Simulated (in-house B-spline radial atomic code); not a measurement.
Inner levels of darmstadtium as electrons are removed. A shift is the extra binding of the orbital against the neutral atom ([Rn] 5f14 6d3/2(4) 6d5/2(5) 7s1). The density at the nucleus is averaged over the nuclear charge. Computed with an all-electron radial atomic-structure program (B-spline basis): Dirac-Hartree-Fock, jj configuration that fills j = l - 1/2 first, finite nuclei.

For ions that NIST doesn't list, the configuration is carried over from the isoelectronic series.

A number in brackets counts the electrons of a j subshell.

```tsv
ion	configuration	shift of 2s1/2 (eV)	shift of 3p1/2 (eV)	shift of 4f5/2 (eV)	radius of 2s1/2 (bohr)	radius of 3p1/2 (bohr)	radius of 4f5/2 (bohr)	Σ<r²> (bohr²)	change of density at nucleus (bohr⁻³)
Ds48+	[Kr] 4d10 4f14 5s2	1922.66	1874.58	1776.38	0.041689	0.10193	0.24684	3.0857	-17.4
Ds49+	[Kr] 4d10 4f14 5s1	1994.96	1943.58	1839.52	0.041688	0.10191	0.24625	2.8625	-47542.1
Ds50+	[Kr] 4d10 4f14	2067.9	2013.14	1903.09	0.041687	0.1019	0.24565	2.6426	-96085.9
Ds51+	[Kr] 4d10 4f5/2(6) 4f7/2(7)	2171.41	2117.52	1992.9	0.041688	0.10188	0.24386	2.5447	-93705.7
Ds52+	[Kr] 4d10 4f5/2(6) 4f7/2(6)	2276.36	2223.29	2083.75	0.041689	0.10186	0.2421	2.4494	-91256.9
Ds53+	[Kr] 4d10 4f5/2(6) 4f7/2(5)	?	?	?	?	?	?	?	?
Ds54+	[Kr] 4d10 4f5/2(6) 4f7/2(4)	2490.57	2438.95	2268.52	0.041691	0.10182	0.23867	2.2665	-86152
Ds55+	[Kr] 4d10 4f5/2(6) 4f7/2(3)	?	?	?	?	?	?	?	?
Ds56+	[Kr] 4d10 4f5/2(6) 4f7/2(2)	2710.49	2660.08	2457.38	0.041693	0.10177	0.23536	2.093	-80770.8
Ds57+	[Kr] 4d10 4f5/2(6) 4f7/2(1)	2822.6	2772.69	2553.34	0.041694	0.10174	0.23374	2.0097	-77976.3
Ds58+	[Kr] 4d10 4f5/2(6)	2936.13	2886.64	2650.31	0.041695	0.10172	0.23216	1.9284	-75112.7
Ds59+	[Kr] 4d10 4f5/2(5)	3053.42	3002.16	2747.23	0.041696	0.10167	0.23058	1.851	-71993.1
Ds60+	[Kr] 4d10 4f5/2(4)	?	?	?	?	?	?	?	?
Ds61+	[Kr] 4d10 4f5/2(3)	3292.4	3237.11	2944.06	0.041698	0.10157	0.22751	1.7018	-65535.5
Ds62+	[Kr] 4d10 4f5/2(2)	3414.1	3356.55	3043.95	0.041699	0.10152	0.22601	1.63	-62197.1
```

Task: Fill in the row of Ds53+.

Result: shift of 2s1/2 (eV): 2382.75; shift of 3p1/2 (eV): 2330.43; shift of 4f5/2 (eV): 2175.62; radius of 2s1/2 (bohr): 0.04169; radius of 3p1/2 (bohr): 0.10184; radius of 4f5/2 (bohr): 0.24037; Σ<r²> (bohr²): 2.3567; change of density at nucleus (bohr⁻³): -88739.

Task: Fill in the row of Ds55+.

Result: shift of 2s1/2 (eV): 2599.82; shift of 3p1/2 (eV): 2548.83; shift of 4f5/2 (eV): 2362.44; radius of 2s1/2 (bohr): 0.041692; radius of 3p1/2 (bohr): 0.10179; radius of 4f5/2 (bohr): 0.237; Σ<r²> (bohr²): 2.1786; change of density at nucleus (bohr⁻³): -83495.9.

Task: Fill in the row of Ds60+.

Result: shift of 2s1/2 (eV): 3172.18; shift of 3p1/2 (eV): 3118.98; shift of 4f5/2 (eV): 2845.15; radius of 2s1/2 (bohr): 0.041697; radius of 3p1/2 (bohr): 0.10162; radius of 4f5/2 (bohr): 0.22904; Σ<r²> (bohr²): 1.7754; change of density at nucleus (bohr⁻³): -68800.7.

Cost: 16 timed runs behind this took 0.49 to 1.8 s of wall time each (median 0.81 s), on one thread (processor not recorded).
